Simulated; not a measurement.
# A family of molecules: the dipole moment

One atom is swapped for its congeners: Al(CH3)2(OH); Al(CH3)2(SeH); Al(CH3)2(TeH). The S member is missing. All are singlets with charge 0.

Shapes, held fixed at every level: PBE0-D4/def2-TZVP. Programs: an electronic-structure code. Values in D.

How should the dipole moment change along the series?

At wB97M-V/def2-TZVPP the dipole moment isn't monotonic: it is largest for Se and smallest for O (1.70 and 1.28 D). Every level shows the same order. For atoms past krypton def2 sets carry core potentials with scalar relativity. Relativity is left out for Se unless named.

```tsv
level	Al(CH3)2(OH)	Al(CH3)2(SeH)	Al(CH3)2(TeH)
PBE-D4/def2-TZVPP	1.21	1.56	1.43
r2SCAN-D4/def2-TZVPP	1.25	1.66	1.52
B3LYP-D4/def2-TZVPP	1.28	1.61	1.49
wB97M-V/def2-TZVPP	1.28	1.70	1.65
```

Run times: 12 timed runs behind this (inputs of 11 atoms) took 2.9 to 25 s of wall time each (median 5.8 s), on 2 to 4 threads of Arm Neoverse V1 (where recorded). Some hosts were shared, and the program was a development build.
